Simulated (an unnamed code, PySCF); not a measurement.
Donor–acceptor adduct: BGeH5 (SMILES [BH2][GeH3]) (first 7 atoms) with H2O (SMILES O); geometry from B3LYP-D3(BJ)/def2-TZVP.
(charge 0, multiplicity 1):
```
atom    x (Å)    y (Å)    z (Å)
----  -------  -------  -------
B      1.2228   0.2876   0.8022
Ge    -0.6192  -0.0185  -0.1290
H      2.0332  -0.5662   0.5876
H      1.6274   1.4131   0.7644
H     -0.5644   0.0266  -1.6702
H     -1.2459  -1.3967   0.2370
H     -1.7065   1.0102   0.2943
O      0.9414   0.0806   2.4767
H      0.5703  -0.7957   2.6521
H      0.3058   0.7356   2.7976
```

Interaction energies are E(AB) − E(A) − E(B) at the monomers' geometry in the complex; basis-set methods are counterpoise corrected. Rows marked so take none.

Correlated levels freeze the cores. Filled d and f shells under p-block atoms count as core. CBS(a, b) extrapolates the correlation energy as X⁻³ and adds the Hartree–Fock energy of set b. Rows in 3-21G, 6-31G*, STO-3G carry no dispersion term and start afresh at each structure (6-31G* with six Cartesian d functions); the Pople sets are all-electron and without relativity. MP2/6-31G* freezes PySCF's default core, which leaves 3d correlated.

Run with the unnamed code (Gaussian orbitals); PySCF for 3-21G rows, 6-31G* rows, M06-2X, STO-3G rows, the dispersion terms. Values without a source in brackets are computed.

| level | interaction energy (kcal/mol) |
|---|---|
| HF/STO-3G (no counterpoise) | -50.25 |
| HF/3-21G (no counterpoise) | -35.89 |
| SVWN5/def2-TZVPPD | -37.19 |
| PBE/def2-TZVPPD | -26.45 |
| B3LYP/3-21G (no counterpoise) | ___ |
| BHLYP-D3(BJ)/def2-TZVPPD | -25.06 |
| M06-2X/def2-TZVPPD | -26.44 |
| MP2/6-31G* (no counterpoise) | ___ |
| MP2/CBS(aug-cc-pVDZ, aug-cc-pVTZ) + ΔCCSD(T)/aug-cc-pVDZ | -24.57 |

Task: Complete the blanks.

Result: 
- B3LYP/3-21G (no counterpoise), interaction energy (kcal/mol): -47.44
- MP2/6-31G* (no counterpoise), interaction energy (kcal/mol): -30.70

The unnamed code is an electronic-structure program.
